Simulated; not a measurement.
Reactions of `[AlH2][SiH2]BC[SiH3]`.

Computed with an electronic-structure code on PBE0-D4/def2-TZVP structures; ΔE is electronic, products minus reactants. CCSD(T)/CBS is the MP2 limit (def2-TZVPP, def2-QZVPP) plus CCSD(T) − MP2 in def2-TZVPP, frozen cores. This one scheme is used for every species. Functionals use def2-TZVPP. For Ga, Mg, Se outer-core shells are correlated without core-valence functions, which leaves a few kJ/mol of doubt a bond. Scalar relativity is left out up to krypton. Each species was taken in one conformer, which may not be the lowest. Close contacts that the SMILES don't draw, and that count in the energies: H···Al 1.99 Å in `[AlH2][SiH2][SiH]1C[SiH2]1`.

```tsv
reaction	r2SCAN-D4 (eV)	ωB97X-V (eV)
`[AlH2][SiH2]BC[SiH3]` + `C[NH][AlH][F]` → `C[N]([SiH3])[AlH][F]` + `CB[SiH2][AlH2]`	-0.33	-0.35
`[AlH2][SiH2]BC[SiH3]` + `CBNC` → `CNB(C)[SiH3]` + `CB[SiH2][AlH2]`	0.33	0.34
`[AlH2][SiH2]BC[SiH3]` + `C=[N][GaH][CH3]` → `[CH3][GaH]/[N]=C\[SiH3]` + `CB[SiH2][AlH2]`	0.25	0.26
`[AlH2][SiH2]BC[SiH3]` + `OB(O[SiH3])O[SiH3]` → `[SiH3]OB(O[SiH3])O[SiH3]` + `CB[SiH2][AlH2]`	-0.87	-0.90
`[AlH2][SiH2]BC[SiH3]` + `CC[SeH]` → `CC[Se][SiH3]` + `CB[SiH2][AlH2]`	-0.47	-0.44
`[AlH2][SiH2]BC[SiH3]` + `[OH][AlH2]` → `[AlH2][O][SiH2][AlH2]` + `BC[SiH3]`	-0.88	-1.00
`[AlH2][SiH2]BC[SiH3]` + CH₃NH₂ → `CN[SiH2][AlH2]` + `BC[SiH3]`	-0.24	-0.34
`[AlH2][SiH2]BC[SiH3]` + `F[SiH2][SiH]1C[SiH2]1` → `[AlH2][SiH2][SiH]1C[SiH2]1` + `F[SiH2]BC[SiH3]`	-0.15	-0.14
`[AlH2][SiH2]BC[SiH3]` + `[OH][Mg][O][SiH3]` → `[SiH3][O][Mg][O][SiH3]` + `CB[SiH2][AlH2]`	-1.07	-1.08
```

Q: Give the CCSD(T)/CBS values in the same order. (Estimate.)

A: Computed: -0.35, 0.36, 0.26, -0.90, -0.46, -0.97, -0.32, -0.16, -1.12 eV.

Largest T1 diagnostic: 0.015, for `[CH3][GaH]/[N]=C\[SiH3]`.

Wall times of runs on species here (5 to 16 atoms): PBE0-D4/def2-TZVPP single point (22 runs), 0.7 to 5.5 s each on 2 to 4 threads, plus one NVIDIA H100 GPU for 3 of the runs; CCSD(T)/def2-TZVPP single point (22 runs), 2.9 s to 17 min each on 2 to 4 threads, plus one NVIDIA H100 GPU for 3 of the runs. They ran on various AMD EPYC and Arm Neoverse processors (where recorded). Some hosts and some GPUs were shared, so the times are rough. The program was a development build.
